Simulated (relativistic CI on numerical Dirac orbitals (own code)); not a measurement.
## Level scheme of U⁴²⁺

Method of calculation: Dirac-Coulomb-Breit CI, separate exchange-only KLI orbitals for each configuration, a model potential for QED, unscaled Slater integrals (own radial code, finite nucleus).

Configurations in the expansion (outside the closed core [Ar] 3d10): 4s²4p⁶4d¹⁰4f⁴, 4s²4p⁶4d⁹4f⁵, 4s²4p⁶4d¹⁰4f³5s, 4s²4p⁵4d¹⁰4f⁵, 4s²4p⁶4d¹⁰4f³5p, 4s²4p⁶4d¹⁰4f²5s², 4s4p⁶4d¹⁰4f⁵, 4s²4p⁶4d¹⁰4f²5s5p, 4s²4p⁶4d¹⁰4f³5d, 4s²4p⁶4d⁹4f⁴5s, 4s²4p⁶4d¹⁰4f²5p², 4s²4p⁶4d¹⁰4f²5s5d, 4s²4p⁶4d⁹4f³5s², 4s²4p⁶4d¹⁰4f³5f, 4s²4p⁶4d¹⁰4f²5p5d, 4s²4p⁶4d¹⁰4f³5g, 4p⁶4d¹⁰4f⁶, 4s²4p⁶4d¹⁰4f³6s, 4s²4p⁶4d¹⁰4f³6p, 4s²4p⁶4d¹⁰4f³6d. Levels of other configurations are missing.

The lowest level is 4s²4p⁶4d¹⁰4f⁴ ⁵I4, with 50 % of that term; Hund's rules for 4s²4p⁶4d¹⁰4f⁴ give ⁵I with J = 4, in agreement.

| No. | Configuration | Term | J | E (eV) | % | Next component (%) | Landé g |
| --- | --- | --- | --- | --- | --- | --- | --- |
| 1 | 4s²4p⁶4d¹⁰4f⁴ | ⁵I | 4 | 0.0000 | 50 | 35 ³H | 0.735 |
| 2 | 4s²4p⁶4d¹⁰4f⁴ | ³F | 2 | 6.0967 | 35 | 18 ³D | 0.869 |
| 3 | 4s²4p⁶4d¹⁰4f⁴ | ⁵I | 5 | 10.4719 | 76 | 20 ³H | 0.930 |
| 4 | 4s²4p⁶4d¹⁰4f⁴ | ⁵I | 4 | 14.3611 | 30 | 22 ³G | 0.966 |
| 5 | 4s²4p⁶4d¹⁰4f⁴ | ⁵I | 6 | 14.9856 | 44 | 36 ³K | 0.984 |
| 6 | 4s²4p⁶4d¹⁰4f⁴ | ⁵F | 1 | 15.3525 | 64 | 31 ³D | 0.224 |
| 7 | 4s²4p⁶4d¹⁰4f⁴ | ³K | 7 | 16.3693 | 37 | 32 ³L | 1.001 |
| 8 | 4s²4p⁶4d¹⁰4f⁴ | ³G | 3 | 16.9562 | 41 | 30 ⁵F | 0.983 |
| 9 | 4s²4p⁶4d¹⁰4f⁴ | ³M | 8 | 17.2456 | 28 | 25 ³K | 1.014 |
| 10 | 4s²4p⁶4d¹⁰4f⁴ | ⁵G | 2 | 17.3796 | 43 | 15 ³F | 0.744 |
| 11 | 4s²4p⁶4d¹⁰4f⁴ | ³P | 0 | 17.8259 | 55 | 36 ⁵D |  |
| 12 | 4s²4p⁶4d¹⁰4f⁴ | ⁵G | 3 | 18.0852 | 42 | 26 ³F | 1.043 |
| 13 | 4s²4p⁶4d¹⁰4f⁴ | ³P | 2 | 18.9399 | 30 | 27 ⁵S | 1.379 |
| 14 | 4s²4p⁶4d¹⁰4f⁴ | ³G | 5 | 21.1346 | 27 | 21 ³I | 1.079 |
| 15 | 4s²4p⁶4d¹⁰4f⁴ | ⁵F | 4 | 24.2569 | 30 | 21 ³F | 1.163 |
| 16 | 4s²4p⁶4d¹⁰4f⁴ | ⁵I | 6 | 24.6591 | 47 | 40 ³K | 0.979 |
| 17 | 4s²4p⁶4d¹⁰4f⁴ | ⁵I | 7 | 26.8173 | 53 | 38 ³L | 1.043 |
| 18 | 4s²4p⁶4d¹⁰4f⁴ | ⁵D | 1 | 27.1883 | 68 | 32 ³P | 1.492 |
| 19 | 4s²4p⁶4d¹⁰4f⁴ | ⁵G | 4 | 27.9691 | 26 | 19 ³F | 1.120 |
| 20 | 4s²4p⁶4d¹⁰4f⁴ | ³M | 8 | 28.2135 | 40 | 36 ⁵I | 1.068 |
| 21 | 4s²4p⁶4d¹⁰4f⁴ | ³H | 4 | 29.3298 | 30 | 25 ⁵G | 0.999 |
| 22 | 4s²4p⁶4d¹⁰4f⁴ | ³H | 6 | 29.5890 | 35 | 21 ⁵G | 1.097 |
| 23 | 4s²4p⁶4d¹⁰4f⁴ | ⁵G | 5 | 29.7041 | 35 | 23 ³G | 1.151 |
| 24 | 4s²4p⁶4d¹⁰4f⁴ | ⁵F | 2 | 29.7937 | 32 | 19 ¹D | 1.195 |
| 25 | 4s²4p⁶4d¹⁰4f⁴ | ³G | 3 | 30.2466 | 37 | 27 ⁵G | 0.979 |
| 26 | 4s²4p⁶4d¹⁰4f⁴ | ⁵F | 5 | 30.3366 | 29 | 27 ³I | 1.094 |
| 27 | 4s²4p⁶4d¹⁰4f⁴ | ¹D | 2 | 30.4803 | 25 | 25 ³F | 1.122 |
| 28 | 4s²4p⁶4d¹⁰4f⁴ | ⁵D | 3 | 31.0013 | 29 | 26 ³F | 1.181 |
| 29 | 4s²4p⁶4d¹⁰4f⁴ | ³P | 1 | 31.4257 | 63 | 23 ⁵F | 1.019 |
| 30 | 4s²4p⁶4d¹⁰4f⁴ | ³M | 9 | 32.2053 | 70 | 30 ³L | 1.035 |
| 31 | 4s²4p⁶4d¹⁰4f⁴ | ³L | 8 | 32.4012 | 64 | 32 ¹L | 1.008 |
| 32 | 4s²4p⁶4d¹⁰4f⁴ | ⁵D | 2 | 32.9918 | 32 | 22 ¹D | 1.239 |
| 33 | 4s²4p⁶4d¹⁰4f⁴ | ³F | 4 | 33.1135 | 48 | 15 ⁵F | 1.183 |
| 34 | 4s²4p⁶4d¹⁰4f⁴ | ³P | 0 | 33.4024 | 91 | 8 ⁵D |  |
| 35 | 4s²4p⁶4d¹⁰4f⁴ | ³H | 5 | 33.5184 | 47 | 16 ⁵G | 1.056 |
| 36 | 4s²4p⁶4d¹⁰4f⁴ | ³I | 6 | 34.0509 | 57 | 28 ³H | 1.042 |
| 37 | 4s²4p⁶4d¹⁰4f⁴ | ³F | 2 | 34.2018 | 40 | 24 ⁵G | 0.778 |
| 38 | 4s²4p⁶4d¹⁰4f⁴ | ³I | 7 | 35.2767 | 46 | 31 ¹K | 1.052 |
| 39 | 4s²4p⁶4d¹⁰4f⁴ | ³F | 3 | 36.0402 | 37 | 35 ³D | 1.114 |
| 40 | 4s²4p⁶4d¹⁰4f⁴ | ³H | 6 | 36.2739 | 40 | 32 ¹I | 1.056 |
| 41 | 4s²4p⁶4d¹⁰4f⁴ | ³M | 10 | 37.0286 | 56 | 44 ¹N | 1.050 |
| 42 | 4s²4p⁶4d¹⁰4f⁴ | ³H | 4 | 37.1601 | 32 | 24 ³G | 0.995 |
| 43 | 4s²4p⁶4d¹⁰4f⁴ | ³H | 4 | 38.3274 | 39 | 23 ⁵D | 1.094 |
| 44 | 4s²4p⁶4d¹⁰4f⁴ | ³K | 6 | 38.6279 | 40 | 39 ⁵G | 1.083 |
| 45 | 4s²4p⁶4d¹⁰4f⁴ | ³H | 5 | 39.7370 | 57 | 21 ³G | 1.059 |

Energies count from the lowest computed level.

The mean weight of the leading LS term, summed over parents, in these 45 levels is 44 %, and that of the leading jj configuration (from the same eigenvectors) 86 %, so the LS labels are nominal.

At this charge energies of transitions that change n are usually good to better than 1 %, and those within a shell (Δn = 0) to a few per cent.

LS names give the leading component of a level, which can be under half, so a name can repeat, a term be missing and a line seem to break the LS rules.

Time and hardware: the calculation behind this took 11 s of wall time on one thread (processor not recorded).
